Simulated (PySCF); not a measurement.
Match the calculated data to a structure.

All candidates are C4H6F2O2Si.

| technique | computed result |
| --- | --- |
| 1H NMR | chemical shifts (computed TMS as zero) by class: 6.03 (1 H), 5.65 (1 H), 5.18 (2 H), 3.22 (2 H) ppm [GIAO PBE0/pcSseg-1] |
| 13C NMR | chemical shifts (computed TMS as zero) by class: 188.2 (1 C), 173.1 (1 C), 101.1 (1 C), 26.2 (1 C) ppm [GIAO PBE0/pcSseg-1] |
| Dipole | 1.75 D [CAM-B3LYP/def2-SVPD] |
| Rotational structure | rotational constants A, B, C: 1.967, 0.811, 0.616 GHz [GFN2-xTB] |
| UV, strongest line | among the 8 lowest singlet transitions: S2 at 5.80 eV (214 nm, f = 0.345) [TDDFT CAM-B3LYP/def2-SVPD] |
| Triplet | lowest triplet excitation (Tamm–Dancoff): 3.75 eV [TDA CAM-B3LYP/def2-SVPD] |
| NMR, other nuclei | isotropic shieldings of nuclei other than C and H, by class: -77 (1 O), 121 (1 O), 223 (1 F), 388 (1 F), 351 (1 Si) ppm [GIAO PBE0/pcSseg-1] |

Gas-phase values; electronic properties from PySCF, density fitting. Levels stand in brackets. Geometry: GFN2-xTB, one conformer, isolated molecule. Each NMR value is the plain mean over a class of atoms that symmetry, rotation or inversion makes alike.

**Question.** Which candidate is it?
A. `O=C/C(=C\O[SiH3])C(F)F`
B. `O=CO[C@H]([SiH3])/C(F)=C/F`
C. `O=C1CC(O[SiH](F)F)C1`
D. `O=C(O)/C=C(/F)C[SiH2]F`

**Answer.** D. It is `O=C(O)/C=C(/F)C[SiH2]F`. Numbering: `[O:1]=[C:2]([OH:3])/[CH:4]=[C:5](/[F:6])[CH2:7][SiH2:8][F:9]`. Its formula, C4H6F2O2Si, gives 2 degrees of unsaturation: 0 rings and 2 π bonds in the structure found. 4 carbons fall into 4 classes; from least to most shielded: vinylic C–F carbon [C5] (188.2 ppm), carboxylic acid carbon [C2] (173.1 ppm), alkene CH carbon [C4] (101.1 ppm), sp3 carbon bound to silicon [C7] (26.2 ppm). Hydrogen classes from least to most shielded: 1 H on an acid hydroxyl oxygen, O3 (6.03 ppm), 1 H on an alkene CH carbon, C4 (5.65 ppm), 2 H on a fluorine-bound silicon, Si8 (5.18 ppm), 2 H on an sp3 carbon bound to silicon, C7 (3.22 ppm, a mean of values up to 1.8 ppm apart in this geometry). The other shieldings belong to: -77 ppm, acid carbonyl oxygen [O1]; 121 ppm, acid hydroxyl oxygen [O3]; 223 ppm, vinyl fluorine [F6]; 388 ppm, silicon-bound fluorine [F9]; 351 ppm, fluorine-bound silicon [Si8]. The optimised geometry has point group C1 and is an asymmetric top.

The others, at the same levels:
- `O=C1CC(O[SiH](F)F)C1` fails: it has 3 carbon classes against 4; its computed 13C shifts are 205.8 (1 C), 60.7 (1 C), 58.8 (2 C) ppm, 1H shifts are 4.97 (1 H), 4.45 (1 H), 3.56 (2 H), 3.33 (2 H) ppm and strongest line among the 8 lowest singlet transitions is S2 at 7.26 eV (171 nm, f = 0.030) (against S2 at 5.80 eV).
- `O=C/C(=C\O[SiH3])C(F)F` fails: its computed 13C shifts are 192.2 (1 C), 177.7 (1 C), 120.5 (1 C), 120.1 (1 C) ppm, 1H shifts are 9.05 (1 H), 7.79 (1 H), 6.57 (1 H), 5.49 (3 H) ppm and lowest triplet excitation (Tamm–Dancoff) is 3.11 eV (against 3.75 eV).
- `O=CO[C@H]([SiH3])/C(F)=C/F` fails: its computed 13C shifts are 169.9 (1 C), 156.9 (1 C), 139.8 (1 C), 64.5 (1 C) ppm, 1H shifts are 8.01 (1 H), 6.35 (1 H), 4.55 (1 H), 4.49 (3 H) ppm and smallest rotational constant is 0.781 GHz (against 0.616 GHz).

Each candidate is one conformer, not necessarily the lowest. Dipoles, sizes and rotational constants follow the conformer. The torsions of the flexible species, by atom-mapped SMILES:
- `[O:1]=[C:2]([OH:3])/[CH:4]=[C:5](/[F:6])[CH2:7][SiH2:8][F:9]`: O1–C2–C4–C5 6°, C4–C5–C7–Si8 -87°, C5–C7–Si8–F9 -171°, H–O3–C2–O1 0°
- `[O:1]=[C:2]1[CH2:3][CH:4]([O:5][SiH:6]([F:7])[F:8])[CH2:9]1`: C3–C4–O5–Si6 151°, C4–O5–Si6–F7 -65°
- `[O:1]=[CH:2]/[C:3](=[CH:4]\[O:5][SiH3:6])[CH:7]([F:8])[F:9]`: O1–C2–C3–C4 0°, C3–C4–O5–Si6 -1°, C2–C3–C7–F8 -124°
- `[O:1]=[CH:2][O:3][C@H:4]([SiH3:5])/[C:6]([F:7])=[CH:8]/[F:9]`: O1–C2–O3–C4 -2°, C2–O3–C4–Si5 17°, O3–C4–C6–F7 -165°

Wall times with 15 atoms in the input: PBE0/pcSseg-1 NMR shielding (4 runs), 53 to 57 s each; TDDFT B3LYP/def2-SVPD, 1.7 min; TDDFT CAM-B3LYP/def2-SVPD (3 runs), 2.2 to 2.3 min each. They ran on one thread of Arm Neoverse N1. This isn't a like-for-like benchmark. The hosts were shared, so the times are rough.
